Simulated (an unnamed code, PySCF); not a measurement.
Gas-phase reaction 2 R1 → P1, each structure at its B3LYP-D3(BJ)/def2-SVP stationary point, reached from a drawn start (curvature not checked).
R1, AlCl3 (SMILES [Cl][Al]([Cl])[Cl]) (charge 0, multiplicity 1, Z-matrix in Å and degrees):
```
Al
Cl 1 2.0846
Cl 1 2.0846 2 120.01
Cl 1 2.0846 2 120.00 3 180.00
```
P1, Al2Cl6 (SMILES [Cl][Al-]1([Cl])[Cl+][Al-]([Cl])([Cl])[Cl+]1) (charge 0, multiplicity 1, Z-matrix in Å and degrees):
```
Al
Cl 1 2.0884
Cl 1 2.0884 2 122.77
Cl 1 2.2923 2 109.66 3 -130.92
Al 4 2.2923 1 89.27 2 -111.22
Cl 5 2.0884 4 109.66 1 111.22
Cl 5 2.0884 6 122.77 4 -130.92
Cl 1 2.2923 2 109.66 4 -98.16
```

P less R. No zero-point or thermal terms.

Correlated levels freeze the cores. CBS: X⁻³ extrapolation of the correlation energy, Hartree–Fock from the larger set.

Programs: unnamed code (Gaussian orbitals); PySCF for the D3/D4 terms. No computed number here is a measurement.

PBE/def2-TZVPP gives -114.0 kJ/mol for the reaction energy.

### Question
How do the other levels lie against it? Give each less PBE: PBE-D3(BJ)/def2-TZVPP, r2SCAN/def2-TZVPP, B3LYP/def2-TZVPP, wB97M-V/def2-TZVPP, MP2/CBS(cc-pV(T+d)Z, cc-pV(Q+d)Z), MP2/CBS(cc-pV(T+d)Z, cc-pV(Q+d)Z) + ΔCCSD(T)/cc-pV(T+d)Z.

### Answer
PBE-D3(BJ)/def2-TZVPP -18.8; r2SCAN/def2-TZVPP -15.5; B3LYP/def2-TZVPP 20.5; wB97M-V/def2-TZVPP -21.1; MP2/CBS(cc-pV(T+d)Z, cc-pV(Q+d)Z) -25.2; MP2/CBS(cc-pV(T+d)Z, cc-pV(Q+d)Z) + ΔCCSD(T)/cc-pV(T+d)Z -17.8 kJ/mol. 1 of 6 lie above PBE; the widest gap is to MP2/CBS(cc-pV(T+d)Z, cc-pV(Q+d)Z).

The unnamed code is a quantum-chemistry and plane-wave program.
